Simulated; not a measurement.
No XVII, configuration [Hg] 5f6. All-electron calculation, Dirac Kohn-Sham, PBE, spin-unpolarised, spherical densities, point nucleus; open shells are shared between the two j in proportion to 2j + 1; speed of light set to 411.108 atomic units (3 times the physical value, a model run). Program: a radial shooting solver on a logarithmic mesh with Libxc functionals.

Radial electron density D(r) = 4 pi r^2 rho(r):

r (bohr)  D(r) (e/bohr)
0.001759          23.76
0.002327          36.40
0.003079          53.74
0.004107          76.23
0.005434          100.4
0.00719           121.9
0.009513          134.2
0.01269           133.7
0.01679           126.7
0.02221           131.0
0.02939           158.1
0.0392            190.1
0.05186           189.4
0.06862           169.3
0.0908            180.2
0.1211            190.9
0.1602            148.5
0.212             137.4
0.2828            144.3
0.3741            83.42
0.495             51.74
0.655             51.30
0.8736            27.23
1.156             8.775
1.529             1.884
2.024            0.1582
2.699          0.002465

D(r) has 5 maxima, at r = 0.0108, 0.0449, 0.112, 0.257, 0.590 bohr, and minima at 0.0183, 0.0732, 0.191, 0.499 bohr, inside which lie 1.91, 11.35, 31.11, 62.38 electrons.

Time and hardware: the run behind this took 0.18 s of wall time on one thread (processor not recorded).
